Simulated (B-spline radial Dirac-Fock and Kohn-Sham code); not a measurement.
# Compton profile of Mt³³⁺

System: the Mt³³⁺ ion, configuration [Xe] 4f14 5d8 (predicted ground configuration).

Method: the impulse approximation on Dirac-Fock densities. Computed with a radial B-spline solver. pz is in atomic units of momentum; subshell profiles are per electron, for a selection of subshells; open shells are spread over both j values by their weights.

| pz | J total | J 2p1/2 | J 3p1/2 | J 4f7/2 | J 5d5/2 |
| --- | --- | --- | --- | --- | --- |
| 0 | 3.697 | 0.00940 | 0.0257 | 0.0349 | 0.0888 |
| 0.4 | 3.689 | 0.00940 | 0.0257 | 0.0349 | 0.0888 |
| 0.5 | 3.684 | 0.00940 | 0.0257 | 0.0349 | 0.0888 |
| 0.6 | 3.678 | 0.00940 | 0.0257 | 0.0349 | 0.0888 |
| 0.8 | 3.664 | 0.00940 | 0.0257 | 0.0349 | 0.0888 |
| 1 | 3.644 | 0.00940 | 0.0257 | 0.0349 | 0.0888 |
| 1.2 | 3.620 | 0.00940 | 0.0257 | 0.0349 | 0.0887 |
| 1.4 | 3.591 | 0.00940 | 0.0257 | 0.0349 | 0.0886 |
| 1.6 | 3.557 | 0.00940 | 0.0257 | 0.0349 | 0.0885 |
| 1.8 | 3.516 | 0.00940 | 0.0257 | 0.0349 | 0.0881 |
| 2 | 3.470 | 0.00940 | 0.0257 | 0.0349 | 0.0876 |
| 2.5 | 3.330 | 0.00940 | 0.0257 | 0.0349 | 0.0852 |
| 3 | 3.156 | 0.00940 | 0.0257 | 0.0349 | 0.0805 |
| 4 | 2.747 | 0.00940 | 0.0256 | 0.0349 | 0.0635 |
| 5 | 2.342 | 0.00940 | 0.0254 | 0.0347 | 0.0412 |
| 7 | 1.781 | 0.00939 | 0.0247 | 0.0332 | 0.0118 |
| 10 | 1.275 | 0.00935 | 0.0223 | 0.0270 | 0.00684 |
| 15 | 0.6844 | 0.00919 | 0.0155 | 0.0131 | 0.00248 |
| 20 | 0.4025 | 0.00883 | 0.00855 | 0.00496 | 0.000649 |
| 30 | 0.1714 | 0.00751 | 0.00179 | 0.000606 | 0.000483 |
| 40 | 0.08598 | 0.00577 | 0.000881 | 8.32e-05 | 0.000199 |
| 60 | 0.02939 | 0.00285 | 0.000729 | 2.84e-06 | 2.22e-05 |
| 100 | 0.007613 | 0.000641 | 0.000197 | < 1e-6 | < 1e-6 |

J(0) = 3.697. The 5p3/2 subshell gives the largest part, 12 %.

Mean momentum ⟨p⟩ by subshell (a.u.): 1s1/2 163, 2s1/2 57.5, 2p1/2 73.4, 2p3/2 50.6, 3s1/2 27.1, 3p1/2 32.2, 3p3/2 25.5, 3d3/2 30.5, 3d5/2 28.9, 4s1/2 14.7, 4p1/2 16.6, 4p3/2 13.9, 4d3/2 15.8, 4d5/2 15.1, 4f5/2 16.9, 4f7/2 16.6, 5s1/2 8.32, 5p1/2 9.07, 5p3/2 7.99, 5d3/2 8.66, 5d5/2 8.39.
